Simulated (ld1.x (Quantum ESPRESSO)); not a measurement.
# Tm (Z = 69): excitation energies, all-electron against PAW

Tm (Z = 69), PAW, made with ld1.x (Quantum ESPRESSO) 7.5 (LDA (PZ), scalar-relativistic). Core [Kr] 4d10 4f13, reference 5s2 5p6 5d0 6s1.5 6p0 (charge +0.5). Waves: 5s (bound): rcut 2.00, rcutus 2.50 bohr; 6s (bound): rcut 2.00, rcutus 2.50 bohr; 5p (bound): rcut 1.95, rcutus 2.35 bohr; 6p (bound, empty): rcut 1.95, rcutus 2.35 bohr; 5d (bound, empty): rcut 2.45, rcutus 3.35 bohr; 5d channel at 0.65 Ry: rcut 2.45, rcutus 3.35 bohr; 5f channel at 0.1 Ry: rcut 2.10, rcutus 2.65 bohr. Local part: all-electron potential smoothed inside 2.50 bohr (lloc = -1). Core correction: Bessel-smoothed model core inside 2.40 bohr. Augmentation charge: BESSEL, radius 1.60 bohr.

Energies are relative to the spin-unpolarised reference configuration 5s2 5p6 5d0 6s1.5 6p0; without spin polarisation the order of configurations can differ from experiment. Not all tests gave a result: 1 of 9 tests not solved or not reliable. Left out of the table: 5s2 5p6 5d0.5 6s1.5 6p0 (pseudo-atom not self-consistent, printed error -6.4 eV).

Its overlap operator is not positive definite in a basis up to 400 Ry (lowest eigenvalue s -0.79), so the file is unfit for use: the generalised eigenproblem breaks down once the basis is large enough, and its test numbers describe a broken file.

| valence configuration | charge | ΔE all-electron (eV) | error AE − PS (meV) |
| --- | --- | --- | --- |
| 5s2 5p6 5d0 6s2 6p0 | 0 | -2.663 | +6.4 |
| 5s2 5p6 5d0 6s1 6p0 | +1 | 4.018 | -2.5 |
| 5s2 5p6 5d0 6s0 6p0 | +2 | 16.331 | -99 |
| 5s2 5p5 5d0 6s2 6p0 | +1 | 29.933 | -149 |
| 5s1 5p6 5d0 6s2 6p0 | +1 | 57.017 | -198 |
| 5s2 5p6 5d0 6s1 6p1 | 0 | 0.307 | +1.4 |

The ghost test of this file was not conclusive.

Time and hardware: the run behind this took 3.8 s on one thread (processor not recorded).
